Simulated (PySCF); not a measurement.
## Successive ionisation energies of nobelium

Calculated with PySCF 2.14, two-component X2C-1e (Gaussian nucleus, no Breit or QED terms), each ion in its own even-tempered basis; GMP2 freezes the deep shells of the larger ions and drops the highest virtual spinors; eV.

```
  ion  configuration  GHF (spin-free)  GHF (screened spin-orbit)  GMP2 (screened spin-orbit)         NIST         kind
No⁸⁰⁺       [Ar] 3d4          11030.8                    11211.9                     11212.8  11200 ± 150  theoretical
No⁸¹⁺       [Ar] 3d3          11237.1                    11415.9                     11416.8  11410 ± 160  theoretical
No⁸²⁺       [Ar] 3d2          11445.1                    11640.0                     11639.9  11630 ± 170  theoretical
No⁸³⁺       [Ar] 3d1          11641.4                    11847.1                     11847.0  11840 ± 190  theoretical
No⁸⁴⁺           [Ar]          12876.0                    12432.0                     12433.4  12420 ± 200  theoretical
No⁸⁵⁺   [Ne] 3s2 3p5          13053.8                    12610.6                     12612.0  12600 ± 220  theoretical
No⁸⁶⁺   [Ne] 3s2 3p4          13232.5                    12805.7                     12806.5  12800 ± 240  theoretical
No⁸⁷⁺   [Ne] 3s2 3p3          13471.1                    12986.5                     12987.4  12980 ± 250  theoretical
No⁸⁸⁺   [Ne] 3s2 3p2          13651.8                    14973.8                     14975.6  15000 ± 300  theoretical
No⁸⁹⁺   [Ne] 3s2 3p1          13834.0                    15198.1                     15197.8  15200 ± 300  theoretical
No⁹⁰⁺       [Ne] 3s2          15657.7                    15652.2                     15656.4  15600 ± 300  theoretical
No⁹¹⁺       [Ne] 3s1          15866.8                    15861.3                     15862.3  15800 ± 300  theoretical
```
